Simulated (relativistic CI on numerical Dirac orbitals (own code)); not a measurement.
Method of calculation: Dirac-Coulomb-Breit CI, separate exchange-only KLI orbitals for each configuration, a model potential for QED, unscaled Slater integrals (own radial code, finite nucleus).

The strongest absorption lines from the ground level of an ion, among the configurations computed and to levels below about 1340 eV (vacuum wavelength in nm, gf): 2.0989 (6.6), 2.1102 (3.2), 2.1225 (0.56), 2.2047 (3.8), 2.3032 (0.53), 2.6363 (2.4), 2.6399 (0.96), 2.6951 (1.1).

(1) Which ion is it?
A. Rg64+
B. Sg59+
C. Rg62+
D. Rg66+

Answers

(1) A. Rg64+ has 47 electrons and the ground level 4s2 4p6 4d10 4f 2F°_5/2; the strongest line goes to 4s2 4p6 4d9 4f2 2F_5/2. The pattern of lines fixes the number of electrons, and along that sequence the line energies rise steadily with the charge (about as its square where n changes within one kind of shell, about linearly where n is kept but much faster in heavy ions where fine structure, which grows about as Z⁴, sets the gap, and irregularly where shells cross), which fixes Z. Configurations outside the model, such as inner-shell arrays, can give stronger lines. At this charge energies of transitions that change n are usually good to better than 1 %, and those within a shell (Δn = 0) to a few per cent.

LS names give the leading component of a level, which can be under half, so a name can repeat, a term be missing and a line seem to break the LS rules.

The calculation behind this needed 2.5 s (wall time) on one thread (processor not recorded).
